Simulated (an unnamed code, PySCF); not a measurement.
Reaction R1 → P1, each structure at its B3LYP-D3(BJ)/def2-TZVP stationary point, reached from a drawn start; harmonic modes at that level show minima.
R1, H8O2Sn2 (SMILES O.[SnH3][O][SnH3]) (charge 0, multiplicity 1):
```xyz
12

O      0.2110     0.1800    -0.1503
Sn    -1.5624    -0.2285     0.6603
H     -1.5252    -1.8368     1.2205
H     -2.7202     0.0782    -0.5521
H     -1.7079     0.8859     1.9632
Sn     1.7492     1.1802     0.5878
H      1.2644     2.8140     0.7529
H      2.9796     0.9725    -0.5762
H      2.1443     0.4868     2.1032
O     -0.3437    -1.8697    -1.8627
H      0.1166    -1.1295    -1.4212
H     -0.6055    -1.5335    -2.7252
```
P1, H8O2Sn2 (SMILES [OH][SnH3].[OH][SnH3]) (charge 0, multiplicity 1):
```json
[
 {"atom": "Sn", "x (Å)": "-1.7429", "y (Å)": "-0.4617", "z (Å)": "0.9691"},
 {"atom": "H", "x (Å)": "-2.8520", "y (Å)": "-1.6102", "z (Å)": "1.6159"},
 {"atom": "H", "x (Å)": "-1.8709", "y (Å)": "-0.3840", "z (Å)": "-0.7257"},
 {"atom": "H", "x (Å)": "-1.8760", "y (Å)": "1.0252", "z (Å)": "1.7879"},
 {"atom": "O", "x (Å)": "0.0481", "y (Å)": "-1.2843", "z (Å)": "1.3631"},
 {"atom": "H", "x (Å)": "0.0270", "y (Å)": "-1.9192", "z (Å)": "2.0849"},
 {"atom": "Sn", "x (Å)": "1.5068", "y (Å)": "0.8556", "z (Å)": "-1.6547"},
 {"atom": "H", "x (Å)": "1.1968", "y (Å)": "2.3815", "z (Å)": "-2.3502"},
 {"atom": "H", "x (Å)": "0.6894", "y (Å)": "-0.4060", "z (Å)": "-2.4748"},
 {"atom": "H", "x (Å)": "3.1798", "y (Å)": "0.5239", "z (Å)": "-1.5054"},
 {"atom": "O", "x (Å)": "0.7376", "y (Å)": "1.0237", "z (Å)": "0.1676"},
 {"atom": "H", "x (Å)": "0.9563", "y (Å)": "0.2556", "z (Å)": "0.7223"}
]
```

P less R. No zero-point or thermal terms; no spin–orbit coupling. One arrangement of each flexible species, with no search for the lowest. No counterpoise correction.

Frozen-core correlation throughout. In cc and def2 sets filled d and f shells under p-block atoms count as core. CBS(a, b) extrapolates the correlation energy as X⁻³ and adds the Hartree–Fock energy of set b.

Run with the unnamed code (Gaussian basis) for Hartree–Fock, density functionals and correlated methods; PySCF for the D3/D4 terms. All values are computed, each at the level named. Elements past Kr take the def2 small-core potentials, without spin–orbit coupling.

### Question
What is the computed reaction energy (MP2/CBS(def2-TZVPPD, def2-QZVPPD) + ΔCCSD(T)/def2-TZVPPD)?

### Answer
8 kJ/mol

### Question
What is the computed reaction energy (BLYP-D4/def2-TZVPPD)?

### Answer
7 kJ/mol

### Question
What is the computed reaction energy (B2PLYP-D3(BJ)/def2-TZVPPD)?

### Answer
10 kJ/mol

The unnamed code is a first-principles code.
